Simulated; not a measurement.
Cu(CO)Br (CuCBrO), relaxed as a singlet with RKS PBE0-D4/def2-SVP, starting from the GFN2-xTB geometry. Force threshold 0.02 eV/Å.

Start:

```xyz
4

Cu    0.547    0.069    0.305
C    -0.984   -0.103   -0.579
O    -1.971   -0.234   -1.128
Br    2.408    0.268    1.402
```

```tsv
step	energy (eV)	largest force component (eV/Å)	SCF passes
1	-117737.6764	1.435	28
2	-117737.6985	0.442	34
3	-117737.7052	0.103	34
4	-117737.7055	0.019	28
```

Force components are those of the run's own axes.

End:

Cartesian coordinates in Å:
```
Cu 0.554 0.069 0.311
C -1.014 -0.110 -0.594
O -1.993 -0.234 -1.144
Br 2.453 0.274 1.427
```

By distances, no bond broke or formed. The bond that changes most is Cu1–C2, from 1.78 to 1.82 Å (atoms count from 1).

No frequencies were taken in this run, so the end may be a saddle point.

Hardware: 4 threads of Arm Neoverse V2 on a shared host. Wall time 6 s.
